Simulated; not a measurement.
The numbers below are computed, except where a source is named.
The mean radii <r> (bohr) of the occupied orbitals of an atom or ion are listed with their occupations. Level of theory: scalar-relativistic Kohn-Sham, BLYP, spin-polarised, spherical densities, finite nucleus; Fermi nuclear charge, rms radius of each element as measured or else 0.836 A^(1/3) + 0.57 fm (a radial shooting solver on a logarithmic mesh with Libxc functionals).

orbital  occ.      <r>
1s down     1  0.01142
1s up       1  0.01142
2s up       1  0.04789
2s down     1  0.04789
2p up       3  0.04631
2p down     3  0.04631
3s up       1   0.1238
3s down     1   0.1237
3p up       3   0.1306
3p down     3   0.1305
3d up       5   0.1195
3d down     5   0.1194
4s up       1   0.2595
4s down     1   0.2596
4p up       3   0.2815
4p down     3   0.2817
4d up       5   0.2858
4d down     5   0.2861
4f up       7   0.2671
4f down     3   0.2675

Name the element and its charge. Open shells, if any, are filled with parallel spins first.

Answer. Z = 103, lawrencium, charge +47: Lr47+ in [Kr] 4d10 4f10. The 1s radius gives Z: for a bare nucleus <r> = (2 gamma + 1)/(2Z) with gamma = sqrt(1 - (Z/c)^2), 0.01126 bohr for Z = 103, and screening makes it slightly larger (0.01142 here). The occupations add up to 56, and the charge is Z minus that.

Run time: the run behind this took 0.2 s of wall time on one thread (processor not recorded).
